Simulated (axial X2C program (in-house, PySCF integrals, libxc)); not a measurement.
## Worked dissociation energy of DsF⁺: LDA, 2c

Computed with an axial X2C code built on PySCF integrals. Two-component (2c) means X2C with spin–orbit coupling and atomic mean-field two-electron Coulomb and Gaunt terms. Basis: Ds dyall-v2z [12s14p11d8f], F dyall-v2z [5s4p1d] (cores contracted in-house); Gaussian nuclei, density fitting, unrestricted open shells. Masses: Ds 281 u (mass number), F 18.998 u.

Molecular state: Ω = 4 (⟨Sz⟩ = 1.03, ⟨Lz⟩ = 2.97 at LDA).

| Property | Result |
| --- | --- |
| E(Ds+) (2M_J = 9) | -44946.092293 hartree |
| E(F) (2M_J = 3) | -99.187715 hartree |
| E(DsF⁺) at Re | -45045.430364 hartree |
| ωe | 739.4 cm⁻¹ |
| ωexe | 3.8 cm⁻¹ |

Question: Work out De and D0.

Answer: De = -44946.092293 + (-99.187715) − (-45045.430364) = 0.15036 hartree = 4.091 eV. The zero-point energy is ωe/2 − ωexe/4 = 369 cm⁻¹ = 0.046 eV, so D0 = 4.046 eV.

Occupations by symmetry block were frozen at the best pattern of an incomplete PBE0 search. Dissociation energies refer to the lowest single-determinant-based atoms at the same level and basis. Density functionals use the spin component along the axis (collinear). Other states lie close and PBE0, whose exact exchange favours high spin, may order them wrongly; the determinant shown need not be the ground state. The nearest other 2c determinant of the search, Ω = 1, lies 0.30 eV up at the distance of the search. The functionals have no current-density term, which raises determinants with orbital currents, atoms included. With several unpaired electrons one determinant need not be a pure state. At some level and bond length an empty orbital lies below a filled one.

LDA overbinds, often by about an eV.

Each atomic determinant is the lowest at this level and need not be a pure J level. Totals compare only within one Hamiltonian and basis.

Cost: the calculation behind this (2 atoms in its input) took 2.3 s (wall time) on one thread of Arm Neoverse V2. The host was shared, so the time is rough.
